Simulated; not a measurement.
Kohn–Sham single points on CH2FHfNO3 (`O=C=[N][Hf]([OH])([OH])[F]`).

```yaml
crystal:
  periodic: [false, false, false]
  atoms:
    - {symbol: O, position_ang: [-3.562738, 0.054366, -1.255998]}
    - {symbol: C, position_ang: [-2.433098, 0.010920, -0.969876]}
    - {symbol: N, position_ang: [-1.270792, -0.034239, -0.677435]}
    - {symbol: Hf, position_ang: [0.699149, -0.094593, -0.112450]}
    - {symbol: O, position_ang: [1.227041, 1.629685, 0.510700]}
    - {symbol: O, position_ang: [0.927668, -1.433541, 1.227354]}
    - {symbol: F, position_ang: [1.767439, -0.554140, -1.630555]}
    - {symbol: H, position_ang: [1.538655, 2.420573, 0.937383]}
    - {symbol: H, position_ang: [1.106677, -1.999031, 1.970886]}
basis:
  gaussian: {orbitals: def2-TZVPP}
hamiltonian: {xc: {name: wB97X-V}}
output: {orbitals: {seedname: orbitals}}
```

```sh
$ dft run in.yaml --threads 2 --pin off --events-out ev --progress --plain --max-ram 22528MiB --backend cpu
```

Output, abridged:

```
Functional definition: wB97X-V
1420 factors; their error is unknown
312 factors; integrals over basis functions are off by at most 1.2e-5 eV
mean field evaluation 1: about -12718.8648 eV, gradient 9.4e1 eV
mean field evaluation 2: about -12712.3062 eV, gradient 1.2e2 eV
mean field evaluation 4: about -12732.7818 eV, gradient 4.6e0 eV
mean field evaluation 8: about -12732.8252 eV, gradient 1.6e-1 eV
mean field evaluation 16: about -12732.8565 eV, gradient 1.6e-4 eV
mean field -12732.85651239 eV, -467.9238461903 hartree, gradient 5.2e-5 eV, S^2 0.000000; 0 other end points of the search recorded, 0 dependent functions left out
reference -12732.85651014 eV, -467.9238461074 hartree; 30, 30 occupied and 240, 240 virtual orbitals, 1420 factors
Total energy: -12732.85651014 eV, -467.9238461074 hartree
```

Hardware: 2 threads of an AMD EPYC 7R13 on a shared host. Wall time 23 s, peak host memory 0.92 GiB.

With the line `hamiltonian: {xc: {name: wB97M-V}}` and forces (abridged; 28 s):

```
Functional definition: wB97M-V
mean field evaluation 16: about -12732.3435 eV, gradient 4.7e-4 eV
mean field -12732.34347243 eV, -467.9049923196 hartree, gradient 2.3e-5 eV, S^2 0.000000
Total energy: -12732.34352777 eV, -467.9049943532 hartree
Atom 0 force    -0.085040     0.003569    -0.020260 eV/Å
Atom 1 force    -0.016893    -0.000309    -0.008412 eV/Å
Atom 2 force    -0.085833     0.001733    -0.028394 eV/Å
Atom 3 force     0.070413    -0.019474    -0.054047 eV/Å
Atom 4 force     0.060671     0.173347     0.079113 eV/Å
Atom 5 force     0.031121    -0.128879     0.149735 eV/Å
Atom 6 force     0.045146    -0.020552    -0.068960 eV/Å
Atom 7 force    -0.011758    -0.024781    -0.019725 eV/Å
Atom 8 force    -0.007826     0.015346    -0.029049 eV/Å
Dipole moment:     0.493227     0.116146     0.703284 e Å
```

Changing it to `hamiltonian: {xc: pbe, dispersion: d4}` and forces (abridged; 6 s):

```
Functional definition: PBE
mean field evaluation 16: about -12726.2374 eV, gradient 7.2e-4 eV
mean field -12726.23735107 eV, -467.6805964984 hartree, gradient 6.8e-5 eV, S^2 0.000000
Total energy: -12726.41787010 eV, -467.6872304502 hartree
Atom 0 force    -1.418541     0.053925    -0.361995 eV/Å
Atom 1 force     0.256377    -0.008582     0.070369 eV/Å
Atom 2 force     0.991229    -0.039527     0.245083 eV/Å
Atom 3 force    -0.133500     0.003696    -0.039918 eV/Å
Atom 4 force    -0.067375    -0.071731    -0.114119 eV/Å
Atom 5 force    -0.057862     0.025516    -0.136648 eV/Å
Atom 6 force     0.178306    -0.076595    -0.252936 eV/Å
Atom 7 force     0.157728     0.384461     0.218503 eV/Å
Atom 8 force     0.093638    -0.271162     0.371660 eV/Å
Dipole moment:     0.478538     0.113501     0.685807 e Å
```
